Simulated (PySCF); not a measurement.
How methods differ on the ionisation energy of Es⁹⁰⁺

Es⁹⁰⁺ [He] 2s2 2p5 (2P) → Es⁹¹⁺ [He] 2s2 2p4 (3P), as a difference of total energies. Calculation: PySCF 2.14, in an even-tempered Gaussian basis (15 s from 82 bohr⁻², ratio 2.5; 12 p from 110 bohr⁻², ratio 2.5; 5 d from 400 bohr⁻², ratio 2.7; 4 f from 610 bohr⁻², ratio 2.7); scalar relativity by spin-free X2C-1e. Correlated levels: nothing frozen; virtual orbitals above 40 to 60 times the deepest correlated orbital energy dropped. The calculations carry no spin-orbit coupling.

```csv
method,ionisation energy (eV)
UHF,31761.5
LDA,31750.8
PBE,31759.7
PBE0,31760.6
r2SCAN,31768.8
MN15,31769.4
revPBE,31758.9
MP2 (all electrons),31763.5
SCS-MP2 (all electrons),31763.4
```

Spin-orbit coupling is strong in these open shells (close to jj coupling). The scalar numbers leave it out and a first-order estimate fails, so it can dominate the gap to the real levels.

For this ion Breit and QED terms and the two-electron picture change, all absent here, outweigh the differences among the correlated methods.

For comparison: 30100 ± 300 eV (theoretical estimate listed by NIST; NIST Atomic Spectra Database, ionization energies).
